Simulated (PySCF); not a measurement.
Compound: C5H15NSi2.
Numbering: `[CH3:1]/[CH:2]=[CH:3]/[CH2:4][SiH2:5][SiH2:6][NH:7][CH3:8]` (hydrogens: H9, H10, H11 on C1; H12 on C2; H13 on C3; H14, H15 on C4; H16, H17 on Si5; H18, H19 on Si6; H20 on N7; H21, H22, H23 on C8)

Computed, not measured: TDDFT CAM-B3LYP/def2-SVPD, vertical, gas phase, core orbitals frozen in the response (PySCF 2.14.0, density-fitted response routines). Geometry: PBE0-D3(BJ)/def2-SVP, one conformer, isolated molecule. Torsions of this conformer, `[CH3:1]/[CH:2]=[CH:3]/[CH2:4][SiH2:5][SiH2:6][NH:7][CH3:8]`: C2–C3–C4–Si5 -102°, C3–C4–Si5–Si6 53°, C4–Si5–Si6–N7 167°, Si5–Si6–N7–C8 -54°.

| state | E (eV) | E (kJ/mol) | λ (nm) | f | \|μ\| (D) | main configurations (H = HOMO, L = LUMO) |
| --- | --- | --- | --- | --- | --- | --- |
| S1 | 5.50 | 531 | 225.3 | 0.0008 | 0.20 | H→L (73%), H-1→L (18%) |
| S2 | 6.30 | 608 | 196.8 | 0.019 | 0.90 | H→L+2 (69%) |
| S3 | 6.37 | 614 | 194.8 | 0.054 | 1.50 | H-1→L (37%), H-1→L+2 (21%), H→L+1 (15%) |
| S4 | 6.37 | 614 | 194.7 | 0.140 | 2.41 | H→L+1 (42%), H-1→L+1 (19%), H-1→L (13%) |
| S5 | 6.66 | 642 | 186.3 | 0.086 | 1.84 | H-1→L+1 (49%), H→L+1 (18%), H→L+4 (11%) |
| S6 | 6.79 | 656 | 182.5 | 0.0047 | 0.43 | H→L+3 (24%), H-1→L+2 (22%), H-1→L+3 (18%) |
| S7 | 6.82 | 658 | 181.9 | 0.0058 | 0.47 | H-1→L+2 (29%), H→L+3 (20%), H-2→L (10%) |
| S8 | 6.93 | 669 | 178.8 | 0.0039 | 0.38 | H-1→L+3 (22%), H-2→L (19%), H→L+6 (14%) |
| S9 | 7.05 | 681 | 175.8 | 0.015 | 0.74 | H→L+4 (26%), H-1→L+3 (16%), H-1→L+5 (13%) |
| S10 | 7.12 | 687 | 174.1 | 0.0058 | 0.46 | H-1→L+4 (31%), H→L+5 (14%), H→L+8 (12%) |

Triplets, Tamm–Dancoff:

| state | E (eV) | λ (nm) | main configurations (H = HOMO, L = LUMO) |
| --- | --- | --- | --- |
| T1 | 4.12 | 301.1 | H-1→L+1 (37%), H→L+1 (15%), H-1→L+2 (14%) |
| T2 | 5.20 | 238.4 | H→L (69%), H-1→L (16%) |
| T3 | 5.88 | 210.9 | H→L+2 (53%), H-2→L+2 (11%) |
| T4 | 6.08 | 204.0 | H-1→L (28%), H-2→L (24%), H→L+1 (14%) |

The lowest singlet lies at 5.50 eV (225 nm, ultraviolet) and is very weak; its leading configuration is HOMO→LUMO (73%). The most intense listed level is S4 at 6.37 eV (195 nm, f = 0.140), 0.87 eV above S1. S3/S4 lie within about 0.01 eV of each other. Löwdin shares by element: HOMO nitrogen 35%, silicon 17%, carbon 8% or more (atoms not listed hold the other 40%); LUMO silicon 39%, carbon 9% or more, hydrogen 9% or more (atoms not listed hold the other 42%). Orbital energies (eV): HOMO-3 -10.45, HOMO-2 -9.34, HOMO-1 -8.07, HOMO -7.85, LUMO 0.88, LUMO+1 1.16, LUMO+2 1.36. The listed states span 1.62 eV, and the widest gap between neighbours is 0.80 eV (S1 to S2). Weighted by f, the mean energy of these states is 6.50 eV. The vertical ionisation energy (ΔSCF) is 8.46 eV, 1.34 eV above S10. Only the lowest 10 singlets were computed, as vertical energies without vibronic structure.

Timing: the TDDFT CAM-B3LYP/def2-SVPD run behind this (23 atoms in its input) took 3.2 min of wall time on one thread of AMD EPYC 9R45, with a peak memory of 1.5 GiB. The host was shared, so the time is rough.
